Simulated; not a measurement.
Reactions of C2H9BSi, SMILES `B[SiH2]CC`.

Program: an electronic-structure code. Geometries: PBE0-D4/def2-TZVP. ΔE: electronic, gas phase. CBS: MP2 limit from def2 TZ/QZ plus the TZ coupled-cluster correction, frozen cores. This one scheme is used for every species. DFT in def2-TZVPP. Elements past krypton have def2 core potentials. For Br, In, Sn outer-core shells are correlated without core-valence functions, which leaves a few kJ/mol of doubt a bond. Scalar relativity is left out up to krypton. One conformer a species, not always the lowest.

| reaction | PBE0-D4 (kcal/mol) | HF/CBS(def2) (kcal/mol) | ωB97X-V (kcal/mol) |
| --- | --- | --- | --- |
| `B[SiH2]CC` + `O[SiH2]F` → `B[SiH2]O[SiH2]F` + `CC` | -25.2 | -33.3 | -27.0 |
| `B[SiH2]CC` + HBr → `CC[SiH2]Br` + BH₃ | -26.9 | -32.3 | -28.2 |
| `B[SiH2]CC` + H₂O → `CC[SiH2]O` + BH₃ | -23.0 | -31.9 | -26.4 |
| `B[SiH2]CC` + `N[SiH](F)F` → `BN[SiH](F)F` + `CC[SiH3]` | -37.2 | -38.8 | -37.7 |
| `B[SiH2]CC` → BH₃ + `CC[SiH]` | 55.3 | 46.7 | 54.3 |
| `B[SiH2]CC` + `B1N[SiH2]1` → `BN1B[SiH2]1` + `CC[SiH3]` | -26.1 | -31.1 | -27.1 |
| `B[SiH2]CC` + `O[SiH3]` → `CC[SiH2]O[SiH3]` + BH₃ | -28.1 | -37.5 | -31.1 |
| `B[SiH2]CC` + `C[O][SnH2][NH2]` → `C[NH][SnH2][O]C` + `B[SiH2]C` | 7.6 | 7.0 | 7.3 |
| `B[SiH2]CC` + `[CH3][InH2]` → `B[SiH2][CH2][InH2]` + `CC` | -5.3 | -3.0 | -4.7 |
| `B[SiH2]CC` + `CC(C)NC(C)C` → `BN(C(C)C)C(C)C` + `CC[SiH3]` | -41.5 | -38.2 | -41.7 |

Question: Give the CCSD(T)/CBS values in the same order. (Best estimate.)

Answer: The calculation gave: -27.0, -29.0, -25.7, -38.0, 51.4, -27.3, -31.6, 7.7, -6.7, -42.6 kcal/mol.

Largest T1 diagnostic: 0.014, for `B1N[SiH2]1`.

Wall-clock times of runs on species here (2 to 24 atoms): PBE0-D4/def2-TZVPP single point (24 runs), 0.2 to 4.2 s each on 2 to 4 threads, plus one NVIDIA H100 GPU for 4 of the runs; PBE0-D4/def2-TZVP vibrational analysis (18 runs), 0.8 s to 2.2 min each on 2 to 4 threads. They ran on various AMD EPYC, Arm Neoverse and Intel Xeon processors (where recorded). Some hosts and some GPUs were shared, so the times are rough. The program was a development build.
